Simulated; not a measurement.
Np28+, 65 electrons, occupied as [Kr] 4d10 4f14 5s2 5p3. All-electron calculation, non-relativistic Kohn-Sham, LB94 model potential, spin-polarised, spherical densities, point nucleus; open shells are filled with parallel spins first (spin-orbit coupling, left out, can overturn this in heavy ions); relativity is left out, which matters for an element this heavy. Program: a radial shooting solver on a logarithmic mesh with Libxc functionals.

Normalised radial functions P(r) = r R(r), r in bohr:

r,4d up,5s up,5s down
0.0007966,0.0000,0.0632,0.0638
0.001037,0.0000,0.0804,0.0811
0.001351,0.0001,0.1016,0.1025
0.001759,0.0001,0.1271,0.1283
0.00229,0.0003,0.1571,0.1585
0.002982,0.0006,0.1908,0.1926
0.003852,0.0013,0.2253,0.2274
0.005016,0.0028,0.2590,0.2614
0.006531,0.0059,0.2843,0.2869
0.008505,0.0124,0.2908,0.2935
0.01107,0.0252,0.2650,0.2674
0.01442,0.0503,0.1915,0.1932
0.01878,0.0972,0.0596,0.0602
0.02426,0.1773,-0.1189,-0.1201
0.03158,0.3133,-0.3194,-0.3223
0.04113,0.5176,-0.4573,-0.4615
0.05355,0.7816,-0.4234,-0.4273
0.06973,1.0422,-0.1431,-0.1444
0.0908,1.1563,0.3105,0.3134
0.1182,0.9278,0.6458,0.6519
0.1527,0.2617,0.5056,0.5104
0.1989,-0.7489,-0.1781,-0.1797
0.259,-1.6348,-0.8598,-0.8677
0.3372,-1.9110,-0.7436,-0.7505
0.4391,-1.4969,0.2848,0.2868
0.5717,-0.7913,1.3233,1.3325
0.7444,-0.2670,1.4429,1.4406
0.9616,-0.0549,0.8267,0.8161
1.252,-0.0053,0.2409,0.2361
1.63,-0.0002,0.0319,0.0312
2.123,0.0000,0.0016,0.0016

4d up: eigenvalue -1507.4 eV, 1 radial node at r = 0.164 bohr, <r> = 0.350 bohr, 90 % of the charge inside 0.515 bohr. 5s up: eigenvalue -913.24 eV, 4 radial nodes at r = 0.0206, 0.0762, 0.188, 0.413 bohr, <r> = 0.677 bohr, 90 % of the charge inside 0.940 bohr. 5s down: eigenvalue -912.39 eV, 4 radial nodes at r = 0.0206, 0.0762, 0.188, 0.413 bohr, <r> = 0.673 bohr, 90 % of the charge inside 0.936 bohr.

Time and hardware: the run behind this took 0.4 s of wall time on one thread (processor not recorded).
